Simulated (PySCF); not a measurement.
## Po²⁺ (polonium, charge +2): UHF calculation

Configuration: [Xe] 4f14 5d10 6s1 6p3, high-spin 5S determinant (an excited configuration). All numbers are calculated (PySCF 2.14, scalar relativity through the core potential, in aug-cc-pVTZ-PP with one added diffuse shell each of d, f type with ECP60MDF (6s5p5d3f, 67 functions)).

| Quantity | Value |
| --- | --- |
| Total energy | -235.526673 hartree |
| One-electron energy | -395.2090 hartree |
| Hartree (Coulomb) energy | 176.5245 hartree |
| Exchange energy | -16.8422 hartree |
| ⟨S²⟩ | 6.0064 |
| ⟨L²⟩ | 0.000 |
| Sum of ⟨r⟩ | 28.43 bohr |
| Sum of ⟨r²⟩ | 47.33 bohr² |

| shell | electrons | mean orbital energy (eV) | rms radius, mean of both spins (bohr) |
| --- | --- | --- | --- |
| 5s α | 1 | -217.30 | 0.875 |
| 5s β | 1 | -216.10 | 0.875 |
| 5p α | 3 | -147.44 | 0.988 |
| 5p β | 3 | -146.65 | 0.988 |
| 5d α | 5 | -62.686 | 1.25 |
| 5d β | 5 | -61.574 | 1.25 |
| 6s α | 1 | -43.838 | 2.14 |
| 6p α | 3 | -27.676 | 2.57 |

Energies and moments cover only the electrons outside the core potential. Spin-orbit coupling, which splits the p, d and f shells strongly at this Z, is absent. Spin-orbit coupling is strong in this species (close to jj coupling), so the high-spin LS determinant is a model state, not a physical level.
